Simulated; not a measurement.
Calculated with an electronic-structure code (gas phase, PBE0-D4/def2-TZVP geometries, no zero-point term in ΔE). CCSD(T)/CBS adds triple-zeta CCSD(T) − MP2 to the extrapolated MP2 energy (def2 sets, frozen cores). This one scheme is used for every species. DFT in def2-TZVPP. For Ge outer-core shells are correlated without core-valence functions, which leaves a few kJ/mol of doubt a bond. Scalar relativity is left out up to krypton.

Consider the hydrogenolysis of the Si–Cl bond: `Cl[SiH]1[CH2][GeH2]1` + H₂ → `[CH2]1[SiH2][GeH2]1` + HCl.

```csv
level,ΔE (kJ/mol)
PBE0-D4,71.8
PBE0,67.6
HF/def2-QZVPP,58.7
MP2/def2-QZVPP,80.5
```

(1) What does CCSD(T)/CBS give? (Estimate.)

Largest T1 diagnostic among the species: 0.012.

Results:

(1) The calculation gave: +72.3 kJ/mol. The listed levels differ from it by -0.5, -4.7, -13.6, 8.2 kJ/mol.

The D4 term adds +7.7 kJ/mol with B3LYP and +4.2 kJ/mol with PBE0; it sums over pairs of atoms, weighted by their polarisabilities, and B3LYP, whose exchange is more repulsive, gets the larger term. In def2-TZVPP, CCSD(T) changes the Hartree–Fock value by +8.1 kJ/mol (the triples alone add +3.7 kJ/mol) and MP2 changes it by +18.6 kJ/mol.

B3LYP here is the variant with VWN-RPA as its local correlation; programs differ in this.

CCSD(T)/CBS has its own doubt, a few kJ/mol and more with outer-core shells, so smaller differences from it don't rank the levels.

Wall-clock times of runs on species here (2 to 9 atoms): CCSD(T)/def2-QZVPP single point (2 runs), 0.15 to 0.95 s each on 2 threads; CCSD(T)/def2-TZVPP single point (4 runs), 0.1 s to 2 min each on 2 to 4 threads. The processor was Arm Neoverse V1 (where recorded). Some hosts were shared with other jobs. The program was a development build.
